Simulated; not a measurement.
Reaction (ligand exchange at the Al–N bond): `O=C=[N][Al]([Cl])[Cl]` + H₂S → `[SH][Al]([Cl])[Cl]` + `N=C=O`

Program: an electronic-structure code. Geometries: PBE0-D4/def2-TZVP. ΔE: electronic, gas phase. CBS: MP2 limit from def2 TZ/QZ plus the TZ coupled-cluster correction, frozen cores. This one scheme is used for every species. DFT in def2-TZVPP. B3LYP here is the variant with VWN-RPA as its local correlation; programs differ in this. One conformer a species, not always the lowest.

| level | ΔE (kcal/mol) | difference from CCSD(T)/CBS |
| --- | --- | --- |
| LDA (SPW92) | 3.4 | -2.6 |
| revPBE-D4 | 3.5 | -2.5 |
| BLYP-D4 | 5.8 | -0.2 |
| B3LYP-D4 | 6.7 | 0.7 |
| BHLYP-D4 | 8.1 | 2.1 |
| CAM-B3LYP-D4 | 7.7 | 1.7 |
| ωB97X-V | 6.3 | 0.3 |
| BLYP | 5.9 | -0.1 |
| B3LYP | 6.9 | 0.9 |
| BHLYP | 8.5 | 2.5 |
| RPA@PBE/def2-TZVPP | 7.0 | 1.0 |
| CCSD/def2-SVP | 9.8 | 3.8 |
| CCSD/def2-TZVPP | 7.8 | 1.8 |
| MP2/def2-QZVPP | 6.3 | 0.3 |
| MP2/CBS(def2) | 5.9 | -0.1 |
| CCSD/CBS(def2) | 6.9 | 0.9 |
| CCSD(T)/CBS | 6.0 | 0 |

Largest T1 diagnostic among the species: 0.018.

In def2-TZVPP, CCSD(T) changes the Hartree–Fock value by −3.7 kcal/mol (the triples alone add −0.9 kcal/mol) and MP2 changes it by −3.9 kcal/mol. Leaving LDA and LC-ωPBE aside and taking each functional with its dispersion term where it has one, the values, not all of them listed here, spread over 5.0 kcal/mol, from PBE-D4 to BHLYP-D4.

CCSD(T)/CBS has its own doubt, a few kJ/mol and more with outer-core shells, so smaller differences from it don't rank the levels.

Wall-clock times of runs on species here (3 to 6 atoms): CCSD(T)/def2-SVP single point (4 runs), 0.15 to 2 s each; CAM-B3LYP-D4/def2-TZVPP single point (4 runs), 0.25 to 2.4 s each; wB97X-V/def2-TZVPP single point (4 runs), 0.45 to 5.5 s each; PBE0-D4/def2-TZVP vibrational analysis (4 runs), 2.9 to 69 s each. They ran on 2 to 4 threads of Arm Neoverse V2 (where recorded). Some hosts were shared, so the times are rough. The program was a development build.
